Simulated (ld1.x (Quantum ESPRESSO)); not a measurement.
**americium TM: all-electron and pseudo phase curves**

* Element: Am
* Generator: ld1.x (Quantum ESPRESSO) 7.5
* Type: norm-conserving Troullier–Martins (Kleinman–Bylander form)
* Functional: PBE
* Relativity: scalar-relativistic
* Frozen core: [Rn] 5f6
* Valence charge: 3
* Reference configuration: 6d1 7s1 7p0 (charge +1)
* Partial waves: 7p (bound, empty): rc 4.20 bohr; 6d (bound): rc 2.15 bohr; 7s (bound): rc 3.25 bohr
* Local potential: the s channel
* Core correction: Bessel-smoothed model core inside 1.50 bohr

The phase is arctan(r·u′/u) with u = r·R(r), unwrapped; energies in Ry, scanned from -3 to 5 Ry. A pole is an energy at which the radial function vanishes at the test radius. The pseudo phase is shifted by a multiple of π to meet the all-electron one at the reference energy, and phase errors are pseudo minus all-electron; the curves can meet again beyond the range given. Levels narrower than the energy grid can be missing from the lists of poles. n/a: not evaluated, since a narrow level or a reset projector energy made the automatic matching unsafe.

```
channel  radius (bohr)  reference energy (Ry)  poles, all-electron      poles, pseudo  unbroken range about the reference energy with phases within 0.05 rad  phase error 1 Ry above the reference energy (rad)
      s           4.55                  -0.72          -0.38, 2.42  -0.38, 1.97, 4.44                                                              below 0.4                                             -0.023
      p           4.55                  -0.40           0.38, 3.50         0.32, 2.57                                                                    n/a                                                n/a
      d           4.55                  -0.58          -0.45, 1.65        -0.45, 1.84                                                              below 0.2                                             +0.205
```

Phases in the d channel:

```csv
E (Ry),all-electron,pseudo
-3.00,1.434,1.434
-2.76,1.427,1.427
-2.52,1.418,1.419
-2.28,1.409,1.409
-2.04,1.396,1.397
-1.80,1.381,1.381
-1.56,1.360,1.360
-1.32,1.329,1.329
-1.08,1.273,1.274
-0.84,1.119,1.121
-0.60,-0.928,-0.928
-0.36,-1.671,-1.669
-0.12,-1.826,-1.819
0.12,-2.020,-1.996
0.36,-2.590,-2.457
0.60,-3.941,-3.743
0.84,-4.413,-4.342
1.08,-4.566,-4.526
1.32,-4.645,-4.613
1.56,-4.696,-4.667
1.80,-4.737,-4.706
2.04,-4.775,-4.739
2.28,-4.817,-4.769
2.52,-4.874,-4.802
2.76,-4.973,-4.842
3.00,-5.225,-4.900
3.24,-6.382,-5.000
3.48,-7.402,-5.250
3.72,-7.625,-6.247
3.96,-7.714,-7.313
4.20,-7.763,-7.578
4.44,-7.795,-7.680
4.68,-7.819,-7.735
4.92,-7.839,-7.770
```

Cost: the calculation behind this took 2.4 s on one thread (processor not recorded).
